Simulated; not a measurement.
Reactions of AsBH5N, SMILES `B[AsH]N`.

Calculated with an electronic-structure code (gas phase, PBE0-D4/def2-TZVP geometries, no zero-point term in ΔE). CBS: MP2 limit from def2 TZ/QZ plus the TZ coupled-cluster correction, frozen cores. This one scheme is used for every species. Functionals use def2-TZVPP. B3LYP here is the variant with VWN-RPA as its local correlation; programs differ in this. def2 core potentials past Kr. For As, Ga, Te outer-core shells are correlated without core-valence functions, which leaves a few kJ/mol of doubt a bond. Scalar relativity is left out up to krypton. One conformer a species, not always the lowest.

| reaction | B3LYP-D4 (kJ/mol) | HF/CBS(def2) (kJ/mol) | B2PLYP (kJ/mol) | CCSD(T)/CBS(def2) (kJ/mol) |
| --- | --- | --- | --- | --- |
| `B[AsH]N` + `[OH][Al]([OH])[F]` → `B[O][Al]([OH])[F]` + `N[AsH2]` | -128 | -150 | -127 | -117 |
| `B[AsH]N` + `C[Si](N)(O)F` → `BN[Si](C)(O)F` + `N[AsH2]` | -124 | -128 | -122 | -116 |
| `B[AsH]N` + `[NH2][GaH2]` → `N[AsH2]` + `B[NH][GaH2]` | -120 | -129 | -119 | -112 |
| `B[AsH]N` + `N[SiH2][TeH]` → `B[Te][SiH2]N` + `N[AsH2]` | -54 | -48 | -55 | -55 |
| `B[AsH]N` + H₂ → `N[AsH2]` + BH₃ | 3 | -33 | 0 | 7 |
| `B[AsH]N` + `BO` → `BOB` + `N[AsH2]` | -94 | -120 | -95 | -88 |
| `B[AsH]N` + `CC(N)O` → `BNC(C)O` + `N[AsH2]` | -141 | -142 | -140 | -133 |
| `B[AsH]N` + `CNC(C)C` → `CN[AsH]N` + `BC(C)C` | -15 | -20 | -16 | -10 |
| `B[AsH]N` + `C=C(S)Cl` → `BSC(=C)Cl` + `N[AsH2]` | -85 | -78 | -84 | -79 |
| `B[AsH]N` + `CB(O)CO` → `BCB(C)O` + `N[AsH]O` | -118 | -117 | -120 | -116 |

Largest T1 diagnostic: 0.014, for `B[AsH]N`.

Wall-clock times of runs on species here (2 to 16 atoms): PBE0-D4/def2-TZVPP single point (24 runs), 0.05 to 6 s each on 2 to 4 threads, plus one NVIDIA H100 GPU for one of the runs; PBE0-D4/def2-TZVP vibrational analysis (21 runs), 0.15 s to 5.3 min each on 2 to 4 threads. They ran on various AMD EPYC, Arm Neoverse and Intel Xeon processors (where recorded). Some hosts and some GPUs were shared, so the times are rough. The program was a development build.
